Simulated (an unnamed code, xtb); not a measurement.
One start, two levels: O3Si3, start arrangement: planar ring, atoms in the order Si-O-Si-O-Si-O.

```xyz
6

Si    -0.0958     1.3360    -1.2263
O     -1.5413     0.9389    -0.2012
Si    -1.4455    -0.3970     1.0251
O      0.0958    -1.3360     1.2263
Si     1.5413    -0.9389     0.2012
O      1.4455     0.3970    -1.0251
```
Charge 0, spin multiplicity 1.

With GFN2-xTB in xtb the first stationary point (minimum) lies 59.5 kcal/mol below the start; the network of the start is kept, and the end is planar, 6 bonds (3 O with 2 neighbours, 3 Si with 2 neighbours); point group D3h.

Problem. What does PBE-D3(BJ)/def2-TZVP, restricted as run in the unnamed code give from the same start?

Solution. The same connectivity: the first stationary point (minimum) lies 39.2 kcal/mol below the start; the network of the start is kept, and the end is planar, 6 bonds (3 O with 2 neighbours, 3 Si with 2 neighbours); point group D3h.
Bonds (Å): Si1–O2 1.688, Si1–O6 1.688, O2–Si3 1.688, Si3–O4 1.688, O4–Si5 1.688, Si5–O6 1.688; angles (°): O2–Si1–O6 102.8, Si1–O2–Si3 137.2, O2–Si3–O4 102.8, Si3–O4–Si5 137.2, O4–Si5–O6 102.8, Si1–O6–Si5 137.2. The multiplicity was held at 1; other spin states were not compared, and one may lie lower. Bonds are judged by distance (1.2 times the sum of covalent radii, 1.32 for bridging hydrogen, 1.5 where pieces are held stiffly; atoms across a flat four-ring of two O, N, S or halogen bridges, and doubly bridged s-block atoms, are not joined).
